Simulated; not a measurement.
PBE against PBE0 for Al(Me)(OSiH3) (SMILES [CH3][Al][O][SiH3]), multiplicity 2. Each level is taken at its own relaxed geometries (where no basis is named, def2-TZVP; DFT functionals carry a dispersion term only where D3 is named).

The structure compared is the lowest at PBE0 among those that both levels reach and that pass the checks made (modes over 15 cm⁻¹, clear bonding, no singlet with degenerate open orbitals and, where defined, T1 under 0.022 for singlets or 0.03 for open shells and <S²> within 0.1 of the pure value). Its geometry at PBE0:

```xyz
10

Al     0.2528     0.0106     1.3242
C     -1.3407     1.1106     1.6736
H     -2.2272     0.5845     1.3051
H     -1.2547     2.0515     1.1205
H     -1.4785     1.3355     2.7319
O      0.5549    -0.4054    -0.2927
Si     1.2175    -1.0251    -1.6413
H      0.2478    -1.9286    -2.3167
H      2.4465    -1.8039    -1.3248
H      1.5820     0.0701    -2.5797
```
Charge 0, spin multiplicity 2.

```json
[
 {"quantity": "mean C–Al bond (Å)", "PBE": "1.983", "PBE0": "1.968", "PBE − PBE0": "+0.015"},
 {"quantity": "mean C–H bond (Å)", "PBE": "1.100", "PBE0": "1.093", "PBE − PBE0": "+0.007"},
 {"quantity": "mean O–Al bond (Å)", "PBE": "1.715", "PBE0": "1.697", "PBE − PBE0": "+0.019"},
 {"quantity": "mean O–Si bond (Å)", "PBE": "1.644", "PBE0": "1.625", "PBE − PBE0": "+0.019"},
 {"quantity": "mean Si–H bond (Å)", "PBE": "1.497", "PBE0": "1.488", "PBE − PBE0": "+0.009"},
 {"quantity": "highest mode (cm⁻¹)", "PBE": "3073", "PBE0": "3150", "PBE − PBE0": "-77"},
 {"quantity": "harmonic zero-point energy (kcal/mol)", "PBE": "39.15", "PBE0": "40.39", "PBE − PBE0": "-1.24"}
]
```

The ab initio and DFT runs are unrestricted. Only some starts were tried; other isomers or loose complexes may lie lower. Modes are matched by rank, not by symmetry. 

PBE0 is itself an approximate functional, so these are differences between two approximations. Differences are taken before rounding.
Like structures have the same bonds, angles within 12° and torsions within 30°; open shells and d-metal species must also agree within 0.045 Å and 12 % in the top mode, and such a diatomic may not be both longer by over 0.015 Å and stiffer by over 3 % at one level, to screen out the grossest mismatches of electronic state.
Bonds are judged by distance (1.2 times the sum of covalent radii, 1.32 for bridging hydrogen, 1.5 where pieces are held stiffly; atoms across a flat four-ring of two O, N, S or halogen bridges, and doubly bridged s-block atoms, are not joined).
